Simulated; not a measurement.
Ce4+, configuration [Xe].

All-electron calculation, Dirac Kohn-Sham, PBEsol, spin-unpolarised, spherical densities, finite nucleus; Fermi nuclear charge, rms radius 4.8771 fm. Program: a radial shooting solver on a logarithmic mesh with Libxc functionals.

Energy parts (eV):
part                      energy
total                 -241056.97
kinetic                258591.44
electron-nucleus      -584877.56
Hartree                 90813.30
exchange-correlation    -5584.15

Orbitals (lengths in bohr, moments of r in powers of bohr):
| orbital | occ. | eigenvalue (eV) | <r^2> | <r^4> | <r> |
|---|---|---|---|---|---|
| 1s1/2 | 2 | -40256.72 | 0.0008214 | 1.778e-06 | 0.02458 |
| 2s1/2 | 2 | -6481.183 | 0.01301 | 0.0002927 | 0.1048 |
| 2p1/2 | 2 | -6122.553 | 0.009540 | 0.0001841 | 0.08797 |
| 2p3/2 | 4 | -5676.345 | 0.01080 | 0.0002295 | 0.09418 |
| 3s1/2 | 2 | -1431.672 | 0.08873 | 0.01194 | 0.2785 |
| 3p1/2 | 2 | -1279.696 | 0.08361 | 0.01111 | 0.2682 |
| 3p3/2 | 4 | -1192.042 | 0.09115 | 0.01313 | 0.2804 |
| 3d3/2 | 4 | -925.9407 | 0.07463 | 0.01005 | 0.2515 |
| 3d5/2 | 6 | -907.1185 | 0.07677 | 0.01059 | 0.2553 |
| 4s1/2 | 2 | -324.8404 | 0.4556 | 0.3014 | 0.6355 |
| 4p1/2 | 2 | -268.2580 | 0.4855 | 0.3516 | 0.6535 |
| 4p3/2 | 4 | -249.1786 | 0.5259 | 0.4123 | 0.6803 |
| 4d3/2 | 4 | -156.0613 | 0.6200 | 0.6198 | 0.7317 |
| 4d5/2 | 6 | -152.6837 | 0.6358 | 0.6515 | 0.7411 |
| 5s1/2 | 2 | -78.8477 | 2.380 | 8.099 | 1.459 |
| 5p1/2 | 2 | -62.3248 | 2.865 | 11.95 | 1.598 |
| 5p3/2 | 4 | -59.0666 | 3.094 | 13.91 | 1.661 |

The highest occupied level is 5p3/2 at -59.067 eV. The density falls to 0.001 e/bohr^3 at r = 3.30 bohr. For comparison, the ionisation energy in NIST's Atomic Spectra Database is 65.6 eV (semi-empirical). In exact Kohn-Sham theory the highest level is minus the ionisation energy, but local and semilocal functionals leave it too shallow, through self-interaction and a potential that decays too fast; potentials with the right tail come closer.

The run behind this needed 0.11 s of wall time on one thread (processor not recorded).
